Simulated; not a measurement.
Consider the redistribution: `OB(O)O` + `[CH3][Al]([CH3])[O]BCl` → `[CH3][Al]([CH3])[O]B(O)O` + `OBCl`.

Gas-phase electronic energies from the program, PBE0-D4/def2-TZVP geometries. CCSD(T)/CBS is the MP2 limit (def2-TZVPP, def2-QZVPP) plus CCSD(T) − MP2 in def2-TZVPP, frozen cores. This one scheme is used for every species. Functionals use def2-TZVPP. B3LYP here is the variant with VWN-RPA as its local correlation; programs differ in this. Each species was taken in one conformer, which may not be the lowest. Close contacts that the SMILES don't draw, and that count in the energies: Cl···Al 2.55 Å in `[CH3][Al]([CH3])[O]BCl`.

`OB(O)O`:

```xyz
7

O     1.011    0.655    0.644
B     0.000    0.000    0.000
O     0.243   -0.637   -1.184
O    -1.255   -0.018    0.540
H     1.842    0.596    0.167
H    -0.543   -1.059   -1.537
H    -1.299    0.462    1.370
```

`[CH3][Al]([CH3])[O]BCl`:

Cartesian coordinates in Å:
```
C 1.797 0.768 -0.406
Al 0.134 -0.132 0.041
C -0.566 -1.741 -0.796
O -0.477 0.186 1.706
B -1.413 1.082 1.601
Cl -1.703 1.628 -0.167
H 1.901 0.908 -1.486
H 2.660 0.179 -0.077
H 1.874 1.750 0.068
H -1.598 -1.945 -0.497
H -0.541 -1.670 -1.887
H 0.032 -2.616 -0.520
H -2.100 1.603 2.420
```

`[CH3][Al]([CH3])[O]B(O)O`:

Cartesian coordinates in Å:
```
C -1.386 -0.266 1.618
Al 0.308 -0.265 0.663
C 1.953 -1.132 1.231
O 0.420 0.648 -0.781
B -0.338 0.895 -1.871
O -0.076 1.939 -2.725
O -1.405 0.079 -2.160
H -1.464 -1.083 2.339
H -1.518 0.669 2.173
H -2.222 -0.340 0.918
H 1.892 -1.534 2.245
H 2.799 -0.440 1.190
H 2.201 -1.963 0.562
H 0.692 2.439 -2.442
H -1.857 0.354 -2.960
```

`OBCl`:

```xyz
5

O    -0.640   -0.554    0.640
B     0.348    0.189    0.125
Cl    0.371    0.612   -1.589
H    -1.306   -0.818   -0.004
H     1.227    0.572    0.828
```

Problem. Is it downhill or uphill in electronic energy at CCSD(T)/CBS, and by how much? (Best estimate.)

Solution. The calculation gave: Uphill: ΔE = +13.9 kJ/mol.

Problem. What do these levels give: PBE-D4, r2SCAN-D4, PBE0-D4, B3LYP-D4, ωB97M-V, B2PLYP, PBE0, HF/def2-TZVPP, SCS-MP2/def2-TZVPP, MP2/def2-QZVPP, MP2/CBS(def2), CCSD/CBS(def2)? (Best estimate.)

Solution. The calculation gave: PBE-D4 15.4, r2SCAN-D4 15.5, PBE0-D4 14.7, B3LYP-D4 7.7, ωB97M-V 14.2, B2PLYP 6.5, PBE0 11.8, HF/def2-TZVPP -4.8, SCS-MP2/def2-TZVPP 10.9, MP2/def2-QZVPP 15.5, MP2/CBS(def2) 16.1, CCSD/CBS(def2) 10.4 kJ/mol.

Largest T1 diagnostic among the species: 0.012.

In def2-TZVPP, CCSD(T) changes the Hartree–Fock value by +16.9 kJ/mol (the triples alone add +3.5 kJ/mol) and MP2 changes it by +19.1 kJ/mol. The D4 term adds +5.7 kJ/mol with B3LYP and +3.0 kJ/mol with PBE0; it sums over pairs of atoms, weighted by their polarisabilities, and B3LYP, whose exchange is more repulsive, gets the larger term.

Wall-clock times of runs on species here (5 to 15 atoms): PBE0-D4/def2-TZVPP single point (4 runs), 0.95 to 2.2 s each on 2 threads, plus one NVIDIA H100 GPU for 2 of the runs; B3LYP-D4/def2-TZVPP single point (4 runs), 1.2 to 2.5 s each on 2 threads, plus one NVIDIA H100 GPU for 2 of the runs; B97M-V/def2-TZVPP single point, 2.3 s on 2 threads; MP2/def2-QZVPP single point (2 runs), 3.3 to 4 s each on one NVIDIA H100 GPU, with 2 threads; PBE0-D4/def2-TZVP relaxation (4 runs), 8.5 s to 2.2 min each on 2 threads, plus one NVIDIA H100 GPU for 2 of the runs; CCSD(T)/def2-QZVPP single point (2 runs), 11 s to 4.8 min each on 2 threads, plus one NVIDIA H100 GPU for one of the runs. The processor was AMD EPYC 7R13 (where recorded). Some hosts and some GPUs were shared, so the times are rough. The program was a development build.
